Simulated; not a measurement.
Consider the substitution at a C–B bond: `FCB(Cl)O[SiH3]` + `SS` → `FCSS` + `[SiH3]OBCl`.

Computed with an electronic-structure code on PBE0-D4/def2-TZVP structures; ΔE is electronic, products minus reactants. CBS: MP2 limit from def2 TZ/QZ plus the TZ coupled-cluster correction, frozen cores. This one scheme is used for every species. DFT in def2-TZVPP. B3LYP here is the variant with VWN-RPA as its local correlation; programs differ in this. Each species was taken in one conformer, which may not be the lowest.

Q: Is it downhill or uphill in electronic energy at CCSD(T)/CBS, and by how much? (Best estimate.)

A: The calculation gave: Uphill: ΔE = +5.8 kcal/mol.

Q: What do these levels give: r2SCAN-D4, PBE0-D4, B3LYP-D4, B2PLYP, HF/def2-QZVPP, SCS-MP2/def2-QZVPP? (Estimate.)

A: the program gave: r2SCAN-D4 5.4, PBE0-D4 5.8, B3LYP-D4 5.7, B2PLYP 5.5, HF/def2-QZVPP 7.5, SCS-MP2/def2-QZVPP 5.3 kcal/mol.

Largest T1 diagnostic among the species: 0.012.

From PBE to PBE0 (25 % exact exchange), in def2-TZVPP and without D4, ΔE moves by +1.2 kcal/mol. In def2-TZVPP, CCSD(T) changes the Hartree–Fock value by −1.3 kcal/mol (the triples alone add −0.8 kcal/mol) and MP2 changes it by −2.3 kcal/mol.

Wall-clock times of runs on species here (4 to 11 atoms): PBE0-D4/def2-TZVPP single point (4 runs), 0.65 to 4.2 s each on 2 to 4 threads; PBE0-D4/def2-TZVP vibrational analysis (3 runs), 11 s to 3.2 min each on 2 threads. The processor was Arm Neoverse V2 (where recorded). Some hosts were shared with other jobs. The program was a development build.
